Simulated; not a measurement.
Reactions of `O[SiH2]CBF`.

Gas-phase electronic energies from the program, PBE0-D4/def2-TZVP geometries. CCSD(T)/CBS adds triple-zeta CCSD(T) − MP2 to the extrapolated MP2 energy (def2 sets, frozen cores). This one scheme is used for every species. Each species was taken in one conformer, which may not be the lowest.

| reaction | HF/CBS(def2) (eV) | MP2/CBS(def2) (eV) |
| --- | --- | --- |
| `O[SiH2]CBF` + NH₃ → `NBF` + `C[SiH2]O` | -1.26 | -1.12 |
| `O[SiH2]CBF` + `BN` → `NBBF` + `C[SiH2]O` | 0.59 | 0.65 |
| `O[SiH2]CBF` + CH₄ → `CBC[SiH2]O` + H–F | 1.72 | 1.47 |
| `O[SiH2]CBF` → `OC([SiH3])BF` | 2.35 | 2.40 |
| `O[SiH2]CBF` + `O[SiH2][SiH3]` → `O[SiH2]O[SiH2][SiH3]` + `CBF` | -1.45 | -1.22 |
| `O[SiH2]CBF` + H–F → `FBCF` + `O[SiH3]` | 0.99 | 1.52 |
| `O[SiH2]CBF` + H₂ → `CBF` + `O[SiH3]` | -0.34 | 0.04 |
| `O[SiH2]CBF` + `C[SiH2]O` → `C[SiH2]O[SiH2]O` + `CBF` | -1.46 | -1.22 |
| `O[SiH2]CBF` + `N[SiH](F)F` → `O[SiH2]N[SiH](F)F` + `CBF` | -0.75 | -0.64 |
| `O[SiH2]CBF` → `CB(F)[SiH2]O` | 0.54 | 0.61 |

**Question.** Give the CCSD(T)/CBS values in the same order. (Best estimate.)

**Answer.** The calculation gave: -1.12, 0.59, 1.50, 2.29, -1.21, 1.38, -0.02, -1.22, -0.64, 0.53 eV.

Largest T1 diagnostic: 0.015, for `NBBF`.

Wall times of runs on species here (2 to 14 atoms): PBE0-D4/def2-TZVP relaxation (20 runs), 0.15 s to 2.4 min each; PBE0-D4/def2-TZVP vibrational analysis (16 runs), 0.15 s to 3 min each. They ran on 2 to 4 threads of various AMD EPYC, Arm Neoverse and Intel Xeon processors (where recorded). Some hosts were shared, and the program was a development build.
